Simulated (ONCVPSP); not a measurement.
**Pseudopotential generation for Au: ONCV, PBE, scalar-relativistic.**

Input for ONCVPSP 4.0.1:

```
# ATOM AND REFERENCE CONFIGURATION
# atsym  z   nc   nv     iexc    psfile
  Au 79.00   12    2        4      upf
#
#   n    l    f
    1    0    2.00
    2    0    2.00
    2    1    6.00
    3    0    2.00
    3    1    6.00
    3    2   10.00
    4    0    2.00
    4    1    6.00
    4    2   10.00
    4    3   14.00
    5    0    2.00
    5    1    6.00
    5    2   10.00
    6    0    1.00
#
# PSEUDOPOTENTIAL AND OPTIMIZATION
# lmax
    2
#
#   l,   rc,      ep,       ncon, nbas, qcut
    0    1.05    0.00    4    7    4.80
    1    1.65    0.38    4    9    5.70
    2    2.15    0.00    3    7    7.40
#
# LOCAL POTENTIAL
# lloc, lpopt,  rc(5),   dvloc0
    4    2    0.85    0.00
#
# VANDERBILT-KLEINMAN-BYLANDER PROJECTORs
# l, nproj, debl
    0    3    2.90
    1    2    1.40
    2    1    2.00
#
# MODEL CORE CHARGE
# icmod, fcfact, rcfact
    3    5.75    1.25
#
# LOG DERIVATIVE ANALYSIS
# epsh1, epsh2, depsh
   -2.00    5.00    0.02
#
# OUTPUT GRID
# rlmax, drl
    6.00    0.01
#
# TEST CONFIGURATIONS
# ncnf
    4
# nvcnf
#   n    l    f
    2
    5    2   10.00
    6    0    0.00
#
    2
    5    2    9.00
    6    0    0.00
#
    2
    5    2    8.00
    6    0    0.00
#
    2
    5    2    7.00
    6    0    0.00
#
```

Command:

```bash
oncvpsp.x < Au.dat > Au.out
```

Resulting log (shortened: citation, most of the input echo, consistency checks and plot data are left out):

```
ONCVPSP  (Optimized Norm-Conservinng Vanderbilt PSeudopotential)
scalar-relativistic version 4.0.1

#   n    l    f        energy (Ha)
    1    0    2.00    -2.9689259E+03
    2    0    2.00    -5.2382240E+02
    2    1    6.00    -4.5276778E+02
    3    0    2.00    -1.2363495E+02
    3    1    6.00    -1.0302982E+02
    3    2   10.00    -8.1043342E+01
    4    0    2.00    -2.6835011E+01
    4    1    6.00    -2.0080110E+01
    4    2   10.00    -1.1976524E+01
    4    3   14.00    -2.9811731E+00
    5    0    2.00    -3.9824900E+00
    5    1    6.00    -2.1969617E+00
    5    2   10.00    -2.5273410E-01
    6    0    1.00    -2.1176012E-01

Reference configufation results
  iterations    27
  all-electron total energy (Ha)   -1.90118705D+04

Begin loop to  construct optimized pseudo wave functions
and semi-local pseudopoentials for all angular momenta

   Wellstate for l =  0  n =  7
     eigenvalue =   2.6882
     asymptotic potential =   3.1882
     half-point radius =  2.4668

   Wellstate for l =  0  n =  8
     eigenvalue =   5.5882
     asymptotic potential =   6.0882
     half-point radius =  2.5815

Calculating optimized projector #   1

 for l=   0

    Fraction of norm inside rc  0.036495
    Optimizing pswf for qcut=   4.80 a_B^-1,  ecut=  11.54 Ha

optimize: ERROR ps0norm > uunorm, code will stop
```

The run stopped because the continuity conditions at rc already need more norm inside rc than the all-electron wave has, so norm conservation cannot be met.

The run took about 0.49 s on one core of a shared server CPU.
